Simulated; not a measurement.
The numbers below are computed, except where a source is named.
The plutonium ion Pu2+, 92 electrons, occupied as [Rn] 5f6. Code: a radial shooting solver on a logarithmic mesh with Libxc functionals. Model: Dirac Kohn-Sham, PBEsol, spin-unpolarised, spherical densities, point nucleus; open shells fill j = l - 1/2 first.

Normalised radial functions P(r) = r R(r) (large component), r in bohr:

r,5d5/2,6s1/2,5f7/2
0.001494,0.0001,0.0899,0.0000
0.002009,0.0001,0.1044,0.0000
0.002701,0.0003,0.1183,0.0000
0.003632,0.0006,0.1292,0.0000
0.004883,0.0015,0.1336,0.0000
0.006564,0.0033,0.1263,0.0000
0.008826,0.0074,0.1011,0.0001
0.01187,0.0159,0.0524,0.0002
0.01595,0.0334,-0.0208,0.0006
0.02145,0.0670,-0.1084,0.0018
0.02884,0.1271,-0.1817,0.0050
0.03877,0.2227,-0.1930,0.0129
0.05213,0.3499,-0.0971,0.0316
0.07008,0.4686,0.0955,0.0713
0.09422,0.4842,0.2639,0.1445
0.1267,0.2775,0.2158,0.2557
0.1703,-0.1698,-0.0990,0.3788
0.229,-0.6188,-0.3795,0.4393
0.3054,-0.6466,-0.2140,0.3424
0.4106,-0.0518,0.3269,0.0379
0.5521,0.8056,0.5499,-0.3913
0.7422,1.2559,0.0223,-0.7529
0.9979,1.0492,-0.7475,-0.8874
1.342,0.5524,-1.0125,-0.7966
1.804,0.1851,-0.7163,-0.5904
2.425,0.0371,-0.3043,-0.3715
3.261,0.0039,-0.0749,-0.1951
4.384,0.0002,-0.0096,-0.0817
5.894,0.0000,-0.0005,-0.0243

5d5/2: eigenvalue -114.20 eV, 2 radial nodes at r = 0.154, 0.418 bohr, <r> = 0.858 bohr, 90 % of the charge inside 1.25 bohr. 6s1/2: eigenvalue -61.871 eV, 5 radial nodes at r = 0.0148, 0.0612, 0.157, 0.346, 0.748 bohr, <r> = 1.42 bohr, 90 % of the charge inside 2.02 bohr. 5f7/2 (empty): eigenvalue -14.279 eV, 1 radial node at r = 0.422 bohr, <r> = 1.42 bohr, 90 % of the charge inside 2.35 bohr.

Run time: the calculation behind this took 0.28 s on one thread (processor not recorded).
